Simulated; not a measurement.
Gas-phase electronic energies from the program, PBE0-D4/def2-TZVP geometries. CBS: MP2 limit from def2 TZ/QZ plus the TZ coupled-cluster correction, frozen cores. def2 core potentials past Kr. For Sn outer-core shells are correlated without core-valence functions, which leaves a few kJ/mol of doubt a bond. One conformer a species, not always the lowest.

Reaction (redistribution): `CB(N)F` + `O[CH]([SiH3])[SnH3]` → `NB(O)F` + `C[CH]([SiH3])[SnH3]`

| level | ΔE (kcal/mol) |
| --- | --- |
| MP2/def2-TZVPP | -44.3 |
| SCS-MP2/def2-TZVPP | -43.2 |
| MP2/def2-QZVPP | -44.3 |
| SCS-MP2/def2-QZVPP | -43.2 |

**Question.** What does CCSD(T)/CBS give? (Estimate.)

**Answer.** Computed: -42.1 kcal/mol. The listed levels differ from it by -2.2, -1.1, -2.2, -1.1 kcal/mol.

Largest T1 diagnostic among the species: 0.013.

From PBE to PBE0 (25 % exact exchange), in def2-TZVPP and without D4, ΔE moves by −2.5 kcal/mol. The D4 term adds −1.0 kcal/mol with B3LYP and −0.6 kcal/mol with PBE0; it sums over pairs of atoms, weighted by their polarisabilities, and B3LYP, whose exchange is more repulsive, gets the larger term.

B3LYP here is the variant with VWN-RPA as its local correlation; programs differ in this.

CCSD(T)/CBS has its own doubt, a few kJ/mol and more with outer-core shells, so smaller differences from it don't rank the levels.

Wall-clock times of runs on species here (7 to 14 atoms): PBE0-D4/def2-TZVPP single point (4 runs), 1.5 to 4.2 s each on 2 to 4 threads, plus one NVIDIA H100 GPU for one of the runs; PBE0-D4/def2-TZVP vibrational analysis (2 runs), 46 to 92 s each on 2 threads. They ran on AMD EPYC 7R13 or Arm Neoverse V1 (where recorded). Some hosts and some GPUs were shared with other jobs. The program was a development build.
